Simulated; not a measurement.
`C[SiH2]N[SiH2]F` + `OB(O)[TeH]` → `C[SiH2][Te]B(O)O` + `N[SiH2]F`  (ligand exchange at the Si–N bond)

Program: an electronic-structure code. Geometries: PBE0-D4/def2-TZVP. ΔE: electronic, gas phase. CCSD(T)/CBS is the MP2 limit (def2-TZVPP, def2-QZVPP) plus CCSD(T) − MP2 in def2-TZVPP, frozen cores. DFT in def2-TZVPP. def2 core potentials past Kr. For Te outer-core shells are correlated without core-valence functions, which leaves a few kJ/mol of doubt a bond. Each species was taken in one conformer, which may not be the lowest.

```
  level  ΔE (kJ/mol)
ωB97M-V        -10.7
 r2SCAN        -12.7
```

Problem. What does CCSD(T)/CBS give? (Best estimate.)

Solution. The calculation gave: -14.7 kJ/mol. The listed levels differ from it by 4.0, 2.0 kJ/mol.

Largest T1 diagnostic among the species: 0.012.

In def2-TZVPP, CCSD(T) changes the Hartree–Fock value by −6.7 kJ/mol (the triples alone add −1.9 kJ/mol) and MP2 changes it by −14.7 kJ/mol.

CCSD(T)/CBS has its own doubt, a few kJ/mol and more with outer-core shells, so smaller differences from it don't rank the levels.

Wall times of runs on species here: PBE0-D4/def2-TZVP vibrational analysis (3 runs), 43 s to 1.8 min each. They ran on 2 to 4 threads of Intel Xeon Platinum 8581C (where recorded). Some shared hosts; development build.
